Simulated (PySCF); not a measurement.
# At⁸¹⁺ (astatine, charge +81) across methods

[He] 2s2, closed-shell 1S. Calculation: PySCF 2.14, in an uncontracted even-tempered set (18 s from 68 bohr⁻², ratio 2.2; 8 p from 100 bohr⁻², ratio 2.4; 5 d from 310 bohr⁻², ratio 2.4; 5 f from 460 bohr⁻², ratio 2.4; 4 g from 700 bohr⁻², ratio 2.4); the spin-free X2C one-electron Hamiltonian (Gaussian nucleus).

| method | E (hartree) | mean ε 1s (eV) | mean ε 2s (eV) | Σ⟨r²⟩ (bohr²) | ⟨S²⟩ |
| --- | --- | --- | --- | --- | --- |
| UHF | -10006.39849 | -107128.4 | -26775.5 | 0.009478 | 0.000 |
| LDA | -9997.11 | -106320.9 | -26604.9 | 0.009487 | 0.000 |
| PBE0 | -10007.93 | -106598.8 | -26664.3 | 0.009477 | 0.000 |
| M06 | -10008.53 | -106629.5 | -26670.2 | 0.009474 | 0.000 |
| B3LYP | -10007.74 | -106561.4 | -26657.2 | 0.009477 | 0.000 |
| PBE | -10008.41 | -106422.1 | -26626.8 | 0.009477 | 0.000 |

Estimate the same row for r2SCAN.

E (hartree) = -10007.42; mean ε 1s (eV) = -106493.8; mean ε 2s (eV) = -26636.1; Σ⟨r²⟩ (bohr²) = 0.009479; ⟨S²⟩ = 0.000.
